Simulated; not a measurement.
All-electron atom: Md61+ in [Kr] 4d4. Method: Dirac Kohn-Sham, relativistic LDA (MacDonald-Vosko exchange, VWN5 correlation), spin-unpolarised, spherical densities, finite nucleus; open shells fill j = l - 1/2 first; Fermi nuclear charge, rms radius 5.89 fm (estimated from 0.836 A^(1/3) + 0.57 fm); computed with a radial shooting solver on a logarithmic mesh with Libxc functionals.

Radial electron density D(r) = 4 pi r^2 rho(r):

r (bohr)  D(r) (e/bohr)
0.001745          70.38
0.002236          89.39
0.002888          111.1
0.003701          132.2
0.004743          150.5
0.006127          162.8
0.007851          165.2
0.01006           158.4
0.013             147.4
0.01665           143.7
0.02134           156.1
0.02757           181.9
0.03533           198.1
0.04563           185.6
0.05848           159.9
0.07494           160.3
0.0968            182.5
0.124             163.2
0.159             102.1
0.2053            71.81
0.2631            67.96
0.3372            38.91
0.4356            8.984
0.5582           0.7626
0.721           0.01595

D(r) has 4 maxima, at r = 0.00736, 0.0362, 0.102, 0.228 bohr, and minima at 0.0157, 0.0659, 0.221 bohr, inside which lie 2.12, 10.86, 30.38 electrons.

Run time: the calculation behind this took 0.09 s on one thread (processor not recorded).
